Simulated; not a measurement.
A structure relaxed at r2SCAN-D4/def2-SVP, charge 0, quintet:

```xyz
49

Fe    0.0075    0.0224   -0.1141
N     1.2798    1.3143    0.8122
C     2.5026    1.5025    1.5624
C     2.4157    0.7457    2.8879
C     3.6973    1.0337    0.7301
C     0.5142    2.3175    0.4124
N    -0.5506    1.9721   -0.3037
C    -1.5105    2.9537   -0.7879
C    -2.1800    3.7223    0.3555
C    -0.8883    3.8974   -1.8214
H     2.6306    2.5844    1.7823
H     2.2465   -0.3269    2.6931
H     3.3423    0.8508    3.4748
H     1.5729    1.1143    3.4931
H     4.6446    1.1410    1.2828
H     3.7697    1.6092   -0.2060
H     3.5676   -0.0286    0.4619
H     0.7585    3.3714    0.6709
H    -2.2977    2.3723   -1.3006
H    -2.9859    4.3729   -0.0212
H    -1.4540    4.3633    0.8837
H    -2.6119    3.0229    1.0884
H    -0.1107    4.5302   -1.3607
H    -1.6472    4.5654   -2.2604
H    -0.4189    3.3215   -2.6340
N    -0.9317   -1.6725    0.5146
C    -1.7777   -2.3076    1.5015
C    -1.0801   -2.2974    2.8617
C    -3.1283   -1.5919    1.5626
C    -0.5377   -2.2766   -0.5954
N     0.1955   -1.5343   -1.4179
C     0.7235   -2.0546   -2.6707
C     1.6220   -3.2775   -2.4624
C    -0.3917   -2.3339   -3.6828
H    -1.9530   -3.3640    1.2036
H    -0.8631   -1.2580    3.1608
H    -1.7074   -2.7597    3.6409
H    -0.1231   -2.8399    2.8133
H    -3.7897   -2.0359    2.3242
H    -3.6371   -1.6362    0.5870
H    -2.9728   -0.5286    1.8120
H    -0.8114   -3.3335   -0.8073
H     1.3545   -1.2480   -3.0856
H     2.1059   -3.5788   -3.4055
H     1.0429   -4.1418   -2.0958
H     2.4080   -3.0567   -1.7233
H    -1.0451   -3.1510   -3.3323
H     0.0203   -2.6291   -4.6617
H    -1.0163   -1.4380   -3.8232
```

Problem. Give its formula, name or SMILES.

Solution. Fe(fmdiPr)2 (C14H30FeN4).

Problem. Summarise the bond lengths by kind (pairs closer than 1.2 times the sum of covalent radii, bridged metal pairs left out).

Solution. 8 × C–N 1.32 to 1.46 Å; 8 × C–C 1.53 Å; 4 × Fe–N 2.04 Å; 30 × C–H 1.10 to 1.11 Å. The metal has 4 neighbours: N 2.04 Å, N 2.04 Å, N 2.04 Å, N 2.04 Å.

Single mean-field runs in def2-SVP are fitted with def2-universal-jkfit.

Run time: the r2SCAN-D4/def2-SVP relaxation behind this (49 atoms in its input) took 1.8 min on one NVIDIA H100 GPU, with 2 threads of AMD EPYC 7R13. The command was `dft run in.yaml --threads 2 --pin off --events-out ev --progress --plain --max-ram 32768MiB --backend cuda --devices 0, --max-vram 18GiB`. The host and GPU were shared, and the program was a development build.
